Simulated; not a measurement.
**Which isomer of ClFH3InSi gives these data?**

These gas-phase data were calculated for one isomer of ClFH3InSi at r2SCAN-D4/def2-SVP (harmonic, unscaled wavenumbers; equilibrium rotational constants with average atomic masses):

| Quantity | Value |
| --- | --- |
| rotational constants | 5.008, 1.068, 0.8896 GHz |
| all wavenumbers above 1500 cm⁻¹ | 2232, 2217, 1806 |
| dipole moment | 1.86 D (PBE0/def2-TZVPD) |

Candidates:

(1) `F[SiH2][InH][Cl]`, a singlet
(2) `F[Si@H](Cl)[InH2]`, a singlet

Which structure fits?

Candidate (1). 2 modes lie between 2000 and 2380 cm⁻¹, one for each Si–H bond, while (2) has 1.

The same quantities for all candidates:

```
     rotational constants (GHz)  wavenumbers above 1500 cm⁻¹  dipole (D)  E above the lowest, r2SCAN-D4/def2-SVP (kcal/mol)
(1)        5.008, 1.068, 0.8896             2232, 2217, 1806        1.86                                                0.0
(2)         3.641, 1.06, 0.8732             2219, 1794, 1782        2.02                                                8.7
```

Each candidate is one conformer. Atoms past krypton carry core potentials. Programs: an electronic-structure code.

Timing: 6 timed runs behind this (inputs of 7 atoms) took 16 s to 2 min of wall time each (median 67 s), on one thread of Intel Xeon at 2.7 GHz. Launch command: `dft run input.yaml --threads 1 --pin off --max-ram 2610MiB --events-out events.jsonl --progress --plain --runs-dir runs`. The hosts were shared, and the program was a development build.
